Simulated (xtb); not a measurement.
xtb input (GFN2-xTB):

```bash
xtb mol.xyz --gfn 2 --sp --chrg 0 --uhf 1
```
mol.xyz:
```
10

C     -1.98934015     0.02581278     0.22437496
C     -0.78324997     0.42045104    -0.53685828
C      0.51000386    -0.08312803     0.05906458
O      0.62534061    -0.74636294     1.05441797
O      1.57293551     0.31084764    -0.68218178
H     -1.89823571    -0.56949993     1.11944023
H     -2.96565995     0.33516932    -0.11760314
H     -0.81917032     0.06992487    -1.57791148
H     -0.69374103     1.51175390    -0.63171011
H      2.36611558    -0.04204055    -0.24959265
```

Output:

```
-----------------------------------------------------------
     |                   =====================                   |
     |                           x T B                           |
     |                   =====================                   |
     |                         S. Grimme                         |
     |          Mulliken Center for Theoretical Chemistry        |
     |                    University of Bonn                     |
      -----------------------------------------------------------

   xtb is free software: you can redistribute it and/or modify it under
   the terms of the GNU Lesser General Public License as published by
   the Free Software Foundation, either version 3 of the License, or
   (at your option) any later version.

   xtb is distributed in the hope that it will be useful,
   but WITHOUT ANY WARRANTY; without even the implied warranty of
   MERCHANTABILITY or FITNESS FOR A PARTICULAR PURPOSE.  See the
   GNU Lesser General Public License for more details.

   Cite this work as:
   * C. Bannwarth, E. Caldeweyher, S. Ehlert, A. Hansen, P. Pracht,
     J. Seibert, S. Spicher, S. Grimme, WIREs Comput. Mol. Sci., 2020, 11,
     e01493. DOI: 10.1002/wcms.1493

   for GFN2-xTB:
   * C. Bannwarth, S. Ehlert and S. Grimme., J. Chem. Theory Comput., 2019,
     15, 1652-1671. DOI: 10.1021/acs.jctc.8b01176
   for GFN1-xTB:
   * S. Grimme, C. Bannwarth, P. Shushkov, J. Chem. Theory Comput., 2017,
     13, 1989-2009. DOI: 10.1021/acs.jctc.7b00118
   for GFN0-xTB:
   * P. Pracht, E. Caldeweyher, S. Ehlert, S. Grimme, ChemRxiv, 2019, preprint.
     DOI: 10.26434/chemrxiv.8326202.v1
   for GFN-FF:
   * S. Spicher and S. Grimme, Angew. Chem. Int. Ed., 2020, 59, 15665-15673.
     DOI: 10.1002/anie.202004239

   for ALPB and GBSA implicit solvation:
   * S. Ehlert, M. Stahn, S. Spicher, S. Grimme, J. Chem. Theory Comput.,
     2021, 17, 4250-4261. DOI: 10.1021/acs.jctc.1c00471

   for ddCOSMO and CPCM-X implicit solvation:
   * M. Stahn, S. Ehlert, S. Grimme, J. Phys. Chem. A,
     2023, XX, XXXX-XXXX. DOI: 10.1021/acs.jpca.3c04382

   for DFT-D4:
   * E. Caldeweyher, C. Bannwarth and S. Grimme, J. Chem. Phys., 2017,
     147, 034112. DOI: 10.1063/1.4993215
   * E. Caldeweyher, S. Ehlert, A. Hansen, H. Neugebauer, S. Spicher,
     C. Bannwarth and S. Grimme, J. Chem. Phys., 2019, 150, 154122.
     DOI: 10.1063/1.5090222
   * E. Caldeweyher, J.-M. Mewes, S. Ehlert and S. Grimme, Phys. Chem. Chem. Phys.
     2020, 22, 8499-8512. DOI: 10.1039/D0CP00502A

   for sTDA-xTB:
   * S. Grimme and C. Bannwarth, J. Chem. Phys., 2016, 145, 054103.
     DOI: 10.1063/1.4959605

   in the mass-spec context:
   * V. Asgeirsson, C. Bauer and S. Grimme, Chem. Sci., 2017, 8, 4879.
[...]
         ::                     SUMMARY                     ::
         :::::::::::::::::::::::::::::::::::::::::::::::::::::
         :: total energy             -17.021435413120 Eh    ::
         :: gradient norm              0.016914792948 Eh/a0 ::
         :: HOMO-LUMO gap              2.198316669669 eV    ::
         ::.................................................::
         :: SCC energy               -17.188816633094 Eh    ::
         :: -> isotropic ES            0.049032895424 Eh    ::
         :: -> anisotropic ES          0.001760545566 Eh    ::
         :: -> anisotropic XC          0.003503954695 Eh    ::
         :: -> dispersion             -0.004437621622 Eh    ::
         :: repulsion energy           0.167381219975 Eh    ::
         :: add. restraining           0.000000000000 Eh    ::
         :: total charge              -0.000000000000 e     ::
         :::::::::::::::::::::::::::::::::::::::::::::::::::::

           -------------------------------------------------
          |                Property Printout                |
           -------------------------------------------------

    * Orbital Energies and Occupations

         #    Occupation            Energy/Eh            Energy/eV
      -------------------------------------------------------------
         1        2.0000           -0.7486254             -20.3711
       ...           ...                  ...                  ...
         3        2.0000           -0.6689095             -18.2020
         4        2.0000           -0.6277652             -17.0824
         5        2.0000           -0.5910338             -16.0828
         6        2.0000           -0.5827036             -15.8562
         7        2.0000           -0.5757320             -15.6665
         8        2.0000           -0.5607287             -15.2582
         9        2.0000           -0.5098220             -13.8730
        10        2.0000           -0.4992764             -13.5860
        11        2.0000           -0.4830459             -13.1443
        12        2.0000           -0.4808159             -13.0837
        13        2.0000           -0.4618091             -12.5665
        14        2.0000           -0.4272743             -11.6267
        15        1.0000           -0.3200469              -8.7089 (HOMO)
        16                         -0.2392602              -6.5106 (LUMO)
        17                          0.0446939               1.2162
        18                          0.1101803               2.9982
        19                          0.1377893               3.7494
        20                          0.1545637               4.2059
        21                          0.1842563               5.0139
        22                          0.2044613               5.5637
        23                          0.2653289               7.2200
        24                          0.3331771               9.0662
        25                          0.6404610              17.4278
      -------------------------------------------------------------
                  HL-Gap            0.0807867 Eh            2.1983 eV
             Fermi-level           -0.3266571 Eh           -8.8888 eV

     #   Z          covCN         q      C6AA      α(0)
     1   6 C        2.833    -0.111    30.794     9.094
     2   6 C        3.802    -0.078    21.982     6.675
     3   6 C        2.689     0.357    20.935     7.488
     4   8 O        0.856    -0.396    21.606     6.232
     5   8 O        1.659    -0.390    20.658     6.136
     6   1 H        0.926     0.064     2.151     2.293
     7   1 H        0.926     0.046     2.371     2.408
     8   1 H        0.923     0.089     1.891     2.151
     9   1 H        0.923     0.089     1.891     2.151
    10   1 H        0.805     0.330     0.637     1.254

 Mol. C6AA /au·bohr⁶  :        927.714785
 Mol. C8AA /au·bohr⁸  :      20532.485702
 Mol. α(0) /au        :         45.881496

Wiberg/Mayer (AO) data.
largest (>0.10) Wiberg bond orders for each atom

 ---------------------------------------------------------------------------
     #   Z sym  total        # sym  WBO       # sym  WBO       # sym  WBO
 ---------------------------------------------------------------------------
     1   6 C    3.162 --     2 C    1.099     7 H    0.984     6 H    0.980
     2   6 C    3.995 --     1 C    1.099     3 C    0.978     8 H    0.914
                             9 H    0.914
     3   6 C    3.914 --     4 O    1.780     5 O    1.111     2 C    0.978
     4   8 O    2.056 --     3 C    1.780     5 O    0.169
     5   8 O    2.178 --     3 C    1.111    10 H    0.868     4 O    0.169
     6   1 H    0.996 --     1 C    0.980
     7   1 H    0.997 --     1 C    0.984
     8   1 H    0.991 --     2 C    0.914
     9   1 H    0.991 --     2 C    0.914
    10   1 H    0.891 --     5 O    0.868
 ---------------------------------------------------------------------------

Topologies differ in total number of bonds
Writing topology from bond orders to xtbtopo.mol

molecular dipole:
                 x           y           z       tot (Debye)
 q only:       -0.017       0.406      -0.616
   full:        0.136       0.443      -0.694       2.121
molecular quadrupole (traceless):
                xx          xy          yy          xz          yz          zz
 q only:        4.416      -0.519      -1.536       0.125       1.478      -2.880
  q+dip:        5.191      -1.187      -1.650       1.053       1.900      -3.541
   full:        5.010      -0.994      -1.249       0.905       2.658      -3.761

           -------------------------------------------------
          | TOTAL ENERGY              -17.021435413120 Eh   |
          | GRADIENT NORM               0.016914792948 Eh/α |
          | HOMO-LUMO GAP               2.198316669669 eV   |
           -------------------------------------------------

------------------------------------------------------------------------
------------------------------------------------------------------------
 total:
 SCF:
Note: The following floating-point exceptions are signalling: IEEE_UNDERFLOW_FLAG IEEE_DENORMAL
normal termination of xtb
```
